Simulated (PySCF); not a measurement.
PBE against B3LYP for molecules with a metal or metalloid centre: dipole moment.

Values in D, from PySCF. Where two bases are given, the first is that of PBE. B3LYP is a level with its own limits.

| system | basis | PBE | B3LYP | PBE − B3LYP |
|---|---|---|---|---|
| Al(Cl)2(nPr) singlet | def2-TZVP | 2.22 | 2.21 | 0.00 |
| Ge(Me)2(OMe)2 singlet | def2-SVP | 1.81 | 1.93 | -0.12 |
| B2(mu-H)2(H)4 singlet | def2-TZVP | 0.00 | 0.00 | 0.00 |
| Si(GeH3)2(Me)(OH) singlet | def2-TZVP | 0.78 | 0.74 | 0.04 |
| B(Me)(OMe)(iPr) singlet | def2-SVP | 1.46 | 1.51 | -0.05 |
| Al(OH)2(SiH3) singlet | def2-TZVP | 2.44 | 2.54 | -0.10 |
| Ga(H)2(Vi) singlet | def2-TZVP | 0.88 | 0.83 | 0.05 |
| C[Si](C)(C)O[SiH2]N singlet | def2-SVP | 1.34 | 1.32 | 0.03 |
| Ga(H)2(iPr) singlet | def2-TZVP | 0.78 | 0.74 | 0.04 |
| Al(Me)3(SH2) singlet | def2-TZVP | 2.17 | 2.17 | 0.00 |
| Ge(Me)3(SH) singlet | def2-TZVP | 1.97 | 1.98 | -0.02 |
| Te(F)(Me) singlet | def2-TZVP | 2.67 | 2.86 | -0.19 |
| Ga(F)(Cl)(Me) singlet | def2-TZVP | 3.08 | 3.17 | -0.09 |
| B(F)(H)(SH) singlet | def2-TZVP | 1.50 | 1.59 | -0.09 |
| Zn(SiH3)(GeH3) singlet | def2-TZVP | 0.24 | 0.30 | -0.06 |
| Mg(Me)(SeH) singlet | def2-TZVP | 1.60 | 1.62 | -0.02 |
| Al(Vi)(OH)(NH2) singlet | def2-TZVP | 1.79 | 1.82 | -0.03 |
| Si(F)2(H)(Ph) singlet | def2-TZVP | 2.79 | 2.91 | -0.11 |
| CB(C)[Si](Cl)(Cl)Cl singlet | def2-TZVP | 2.86 | 2.88 | -0.02 |
| Sn(H)3(Vi) singlet | def2-TZVP | 0.62 | 0.60 | 0.02 |
| B(Me)3 singlet | def2-TZVP | 0.01 | 0.01 | 0.00 |
| Ge(NMe2)(SiH3) singlet | def2-TZVP | 2.48 | 2.28 | 0.20 |
| Be(H)(iPr) singlet | def2-TZVP | 0.55 | 0.48 | 0.07 |
| Sn(H)3(OtBu) singlet | def2-SVP | 1.06 | 1.18 | -0.12 |

What do these rows say about the size and sign of the difference from B3LYP?

The mean difference from B3LYP is -0.02 D (median -0.02) and the mean absolute one 0.06 D (median 0.04); PBE lies above in 10 and below in 14 of 24 cases. It is closest for B2(mu-H)2(H)4 singlet (0.00), B(Me)3 singlet (0.00), Al(Me)3(SH2) singlet (0.00) and furthest off for Ge(NMe2)(SiH3) singlet (0.20), Te(F)(Me) singlet (-0.19), Sn(H)3(OtBu) singlet (-0.12).
